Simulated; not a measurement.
```yaml
crystal:
  periodic: [false, false, false]
  atoms:
    - {symbol: O, position_ang: [3.286912, -0.420108, -1.012203]}
    - {symbol: C, position_ang: [2.223689, -0.315375, -0.480650]}
    - {symbol: O, position_ang: [1.060070, -0.029447, -1.014989]}
    - {symbol: B, position_ang: [0.000042, 0.000266, 0.000081]}
    - {symbol: O, position_ang: [0.670047, -0.311613, 1.268433]}
    - {symbol: C, position_ang: [1.954928, -0.510100, 1.092452]}
    - {symbol: O, position_ang: [2.789097, -0.780694, 1.901713]}
    - {symbol: O, position_ang: [-1.063778, -0.965476, -0.300923]}
    - {symbol: C, position_ang: [-2.226196, -0.370261, -0.426478]}
    - {symbol: O, position_ang: [-3.291720, -0.850339, -0.667623]}
    - {symbol: C, position_ang: [-1.952447, 1.195543, -0.185385]}
    - {symbol: O, position_ang: [-2.784433, 2.050179, -0.222190]}
    - {symbol: O, position_ang: [-0.666199, 1.307432, 0.047751]}
basis:
  gaussian: {orbitals: def2-TZVPD, initial_orbitals: start.molden}
magnetization: {spin_polarized: true, initial_magnetization: 1}
hamiltonian: {xc: pbe0, dispersion: d4}
scf: {omitted_lower_state_checks: [starts]}
output: {orbitals: {seedname: orbitals}}
```

The file start.molden holds the orbitals of an earlier run on this structure, at another level or in another basis.

```sh
$ dft run in.yaml --threads 4 --pin off --events-out ev --progress --plain --max-ram 6963MiB
```

Does this run fit into the memory that it is given?

No. It has 505 basis functions, and the program plans for 8 GiB where 7 GiB are given.

Time and hardware: the PBE0-D4/def2-TZVPD single point behind this (13 atoms in its input) lasted 14 s of wall time on 4 threads of Arm Neoverse V2. The host was shared, so the time is rough. The program was a development build.
